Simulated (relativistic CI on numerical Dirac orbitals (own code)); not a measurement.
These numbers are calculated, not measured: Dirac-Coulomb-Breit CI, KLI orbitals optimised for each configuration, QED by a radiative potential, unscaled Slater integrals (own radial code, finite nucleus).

The strongest absorption lines from the ground level of an ion, among the configurations computed and to levels below about 871 eV (vacuum wavelength in nm, gf): 1.4238 (0.36), 3.2245 (5.7), 3.2410 (2.1), 3.2424 (8.2), 3.2501 (7.6), 3.9771 (0.56), 3.9899 (0.68), 4.0183 (0.29).

Which ion is it?
A. Pa⁴⁶⁺
B. Pa⁴⁸⁺
C. Es⁵⁴⁺
D. Fr⁴²⁺

A. Pa⁴⁶⁺ has 45 electrons and the ground level 4s2 4p6 4d9 2D_5/2; the strongest line goes to 4s2 4p6 4d8 4f 2F°_7/2. The pattern of lines fixes the number of electrons, and along that sequence the line energies rise steadily with the charge (about as its square where n changes within one kind of shell, about linearly where n is kept but much faster in heavy ions where fine structure, which grows about as Z⁴, sets the gap, and irregularly where shells cross), which fixes Z. Configurations outside the model, such as inner-shell arrays, can give stronger lines. At this charge energies of transitions that change n are usually good to better than 1 %, and those within a shell (Δn = 0) to a few per cent.

LS names give the leading component of a level, which can be under half, so a name can repeat, a term be missing and a line seem to break the LS rules.

The calculation behind this took 1.2 s (wall time) on one thread of Arm Neoverse N1. The host was shared with other jobs, which can slow a run.
